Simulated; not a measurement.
Computed order of ionisation of bohrium. At each step one electron was removed from each of the four highest sub-shells of the ion before, moves of one valence electron (up to charge 6) and the configuration listed by NIST were tried, and the lowest configuration was kept. Level of theory: Dirac Kohn-Sham, BLYP, spin-unpolarised, spherical densities, finite nucleus; Fermi nuclear charge, rms radius of each element as measured or else 0.836 A^(1/3) + 0.57 fm (a radial shooting solver on a logarithmic mesh with Libxc functionals). Sub-shells are occupied by j as written (lower j first in brackets).

\begin{tabular}{lrrrrrr}
species & lowest configuration found & NIST configuration & margin to the next tried (eV) & IE (eV) & NIST IE (eV) & kind \\ \hline
Bh28+ & [Xe] 4f14 5d10 5f(5/2: 1, 7/2: 0) & - & 5.534 & 719.50 & - &  \\
Bh29+ & [Xe] 4f14 5d10 & same & 177.86 & 933.97 & 934 & theory \\
Bh30+ & [Xe] 4f14 5d(3/2: 4, 5/2: 5) & same & 28.492 & 971.99 & 969 & theory \\
Bh31+ & [Xe] 4f14 5d(3/2: 4, 5/2: 4) & same & 28.995 & 1010.4 & 1008 & theory \\
Bh32+ & [Xe] 4f14 5d(3/2: 4, 5/2: 3) & same & 29.504 & 1049.1 & 1049 & theory \\
Bh33+ & [Xe] 4f14 5d(3/2: 4, 5/2: 2) & same & 30.017 & 1088.2 & 1088 & theory \\
Bh34+ & [Xe] 4f14 5d(3/2: 4, 5/2: 1) & same & 30.535 & 1127.7 & 1126 & theory \\
Bh35+ & [Xe] 4f14 5d(3/2: 4, 5/2: 0) & same & 31.057 & 1199.0 & 1197 & theory \\
Bh36+ & [Xe] 4f14 5d(3/2: 3, 5/2: 0) & same & 149.33 & 1240.2 & 1237 & theory \\
Bh37+ & [Xe] 4f14 5d(3/2: 2, 5/2: 0) & same & 149.81 & 1281.7 & 1280 & theory \\
Bh38+ & [Xe] 4f14 5d(3/2: 1, 5/2: 0) & same & 150.28 & 1323.5 & 1320 & theory \\
Bh39+ & [Xe] 4f14 & - & 150.72 & 1516.8 & - &  \\
\end{tabular}

Reference values: NIST Atomic Spectra Database (exp. = measured, semi-emp. = semi-empirical, theory = theoretical value adopted there). Spin polarisation and multiplet splitting are left out, so open shells lie too high by an amount that depends on their filling.

Beside tabulated values, note that spin-unpolarised runs miss the spin-polarisation part of the exchange energy of open shells.

Timing: 13 timed runs behind this took 0.09 to 0.12 s of wall time each (median 0.11 s), on one thread (processor not recorded).
